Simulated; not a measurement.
Results of a calculation; reference values are marked as such.
Charge is removed step by step from the 5f down level of No, starting from [Rn] 5f(up 7, down 7) 7s2. Code: a radial shooting solver on a logarithmic mesh with Libxc functionals. Model: scalar-relativistic Kohn-Sham, r2SCAN, spin-polarised, spherical densities, finite nucleus; meta-GGA in the generalised Kohn-Sham scheme; Fermi nuclear charge, rms radius 5.9 fm (estimated from 0.836 A^(1/3) + 0.57 fm).

| removed (e) | E - E(0) (eV) | eigenvalue (eV) | E minus straight line (eV) |
|---|---|---|---|
| 0 | 0.000 | -6.046 | 0.000 |
| 0.125 | 0.855 | -7.527 | -0.695 |
| 0.25 | 1.898 | -9.055 | -1.202 |
| 0.375 | 3.134 | -10.627 | -1.514 |
| 0.5 | 4.570 | -12.239 | -1.628 |
| 0.625 | 6.210 | -13.888 | -1.538 |
| 0.75 | 8.058 | -15.573 | -1.239 |
| 0.875 | 10.119 | -17.290 | -0.728 |
| 1 | 12.397 | -19.040 | 0.000 |

Removing the whole electron costs 12.397 eV by Delta-SCF, against 6.046 eV from minus the eigenvalue at the starting occupation. Slater's transition state (half an electron removed) gives 12.239 eV. Integrating minus the eigenvalue over the occupation (Janak's theorem) gives 12.340 eV. In this scalar-relativistic scheme the density is built from large components alone, so the theorem holds only approximately. The mean slope of the eigenvalue, de/dn, is 13.0 eV per electron.

Time and hardware: 9 timed runs behind this took 0.29 to 0.33 s of wall time each (median 0.32 s), on one thread (processor not recorded).
